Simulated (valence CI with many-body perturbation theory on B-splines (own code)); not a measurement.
Values are calculated unless marked as measured or tabulated.
From CI to CI+MBPT in Cm LXV

Level of theory: valence CI with perturbative core correlation (CI+MBPT): four valence electrons over a frozen Dirac-Fock core [Ar] 3d10, radial functions for each j: 11 s, 11 p, 9 d, 7 f, 5 g, 2 h, 1 i, with the one-electron correlation potential Σ1, the two-electron term Σ2, the three-electron term Σ3, Breit, model QED; selected CI, second order for the rest (own B-spline code, finite nucleus).

No measured spectrum was set against this ion. As an estimate, large intervals hold to a few tenths of a per cent, small ones and those within an open d or f shell to about a per cent.

Each rung adds one term. CI alone is the Dirac-Coulomb CI over the frozen core; QED comes last and gives the full result, which names the levels. Energies are above (4s^2 4p1/2^2) J=0 on the same rung, in eV.

Levels are named by their leading jj configuration (3d3/2^4 stands for four electrons in 3d with j = 3/2), which in mixed levels can hold well under half, so a name can repeat and another be missing. Letters in brackets count levels of one name in rising energy.

```
                     Level  CI alone
    (4s^2 4p1/2 4p3/2) J=1    390.62
    (4s^2 4p1/2 4p3/2) J=2    396.86
    (4s 4p1/2^2 4p3/2) J=2    550.79
    (4s 4p1/2^2 4p3/2) J=1    572.14
    (4s^2 4p1/2 4d3/2) J=2    625.61
    (4s^2 4p1/2 4d3/2) J=1    654.89
    (4s^2 4p1/2 4d5/2) J=2    720.61
    (4s^2 4p1/2 4d5/2) J=3    722.26
    (4s 4p1/2^2 4d3/2) J=1    787.37
        (4s^2 4p3/2^2) J=2    791.99
    (4s 4p1/2^2 4d3/2) J=2    793.67
        (4s^2 4p3/2^2) J=0    805.48
    (4s 4p1/2^2 4d5/2) J=3    878.54
    (4s 4p1/2^2 4d5/2) J=2    890.40
(4s 4p1/2 4p3/2^2) J=2 [a]    934.10
    (4s 4p1/2 4p3/2^2) J=3    948.10
```

Q: What do these energies become with core correlation, Breit and QED?

A: (4s^2 4p1/2 4p3/2) J=1 387.48 (-3.140); (4s^2 4p1/2 4p3/2) J=2 393.51 (-3.349); (4s 4p1/2^2 4p3/2) J=2 546.93 (-3.860); (4s 4p1/2^2 4p3/2) J=1 567.63 (-4.509); (4s^2 4p1/2 4d3/2) J=2 620.33 (-5.276); (4s^2 4p1/2 4d3/2) J=1 648.44 (-6.448); (4s^2 4p1/2 4d5/2) J=2 713.76 (-6.849); (4s^2 4p1/2 4d5/2) J=3 715.36 (-6.895); (4s 4p1/2^2 4d3/2) J=1 781.59 (-5.781); (4s^2 4p3/2^2) J=2 785.63 (-6.356); (4s 4p1/2^2 4d3/2) J=2 787.64 (-6.033); (4s^2 4p3/2^2) J=0 799.04 (-6.440); (4s 4p1/2^2 4d5/2) J=3 871.10 (-7.442); (4s 4p1/2^2 4d5/2) J=2 882.85 (-7.545); (4s 4p1/2 4p3/2^2) J=2 [a] 927.39 (-6.711); (4s 4p1/2 4p3/2^2) J=3 940.82 (-7.276).

Q: How does the ionisation energy move along the ladder, and which term matters most?

A: CI alone 4799.7, + Σ1 4802.0, + Σ2 4802.6, + Σ3 4802.4, + Breit 4793.8, + QED 4793.3 eV. The largest step is Breit, -8.6 eV. NIST lists 4791 ± 24 eV (theoretical).

Cost: the run behind this took 3.2 min on one thread of Intel Xeon Platinum 8488C (Sapphire Rapids). The host was shared, so the time is rough.
